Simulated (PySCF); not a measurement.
Compound: C2H5AsSi.
SMILES: `C#C[SiH2][AsH2]`

Theory: EOM-IP-CCSD/aug-cc-pVDZ in PySCF, restricted Hartree–Fock reference, 16 core orbitals frozen, non-relativistic, gas phase, PBE0-D3(BJ)/def2-SVP geometry.

Hartree–Fock orbital energies give these Koopmans values (eV): HOMO 9.81, HOMO-1 10.90, HOMO-2 11.00, HOMO-3 12.24, HOMO-4 13.36, HOMO-5 13.92, HOMO-6 15.14, HOMO-7 19.08.

**Question.** What vertical ionisation energies does EOM-IP-CCSD give?

**Answer.** 
```tsv
leading hole (HF orbital)	Koopmans (eV)	EOM-IP-CCSD (eV)	change (eV)	one-hole share
HOMO	9.81	9.52	-0.29	0.96
HOMO-1	10.90	10.62	-0.28	0.95
HOMO-2	11.00	10.83	-0.17	0.95
HOMO-3	12.24	11.73	-0.51	0.95
HOMO-4	13.36	12.55	-0.81	0.94
HOMO-5	13.92	13.01	-0.91	0.93
HOMO-6	15.14	13.70	-1.44	0.93
HOMO-7	19.08	17.17	-1.91	0.88
```

**Question.** Does the order of the lines follow the orbital energies?

**Answer.** Yes, no two lines change places. The corrections run from -1.91 to -0.17 eV, with a mean of -0.79 eV over the 8 lines; no line lies above its Koopmans value. Koopmans values leave out both the relaxation of the orbitals and the change in correlation energy.

**Question.** At what kinetic energies would He II light (40.81 eV) eject these electrons?

**Answer.** 31.29 eV (HOMO), 30.19 eV (HOMO-1), 29.98 eV (HOMO-2), 29.08 eV (HOMO-3), 28.26 eV (HOMO-4), 27.80 eV (HOMO-5), 27.11 eV (HOMO-6), 23.64 eV (HOMO-7).

One root was sought for each valence orbital with −ε under 21 eV, eight at most, so deeper holes and satellites are missing; no vibrational structure.

The values belong to the conformer `[CH:1]#[C:2][SiH2:3][AsH2:4]`: H–As4–Si3–C2 -167°, H–As4–Si3–C2 -74°.

Cost: the PySCF run behind this (9 atoms in its input) took 4.8 min on one thread of Arm Neoverse V1, with a peak memory of 2.7 GiB. The host was shared with other jobs.
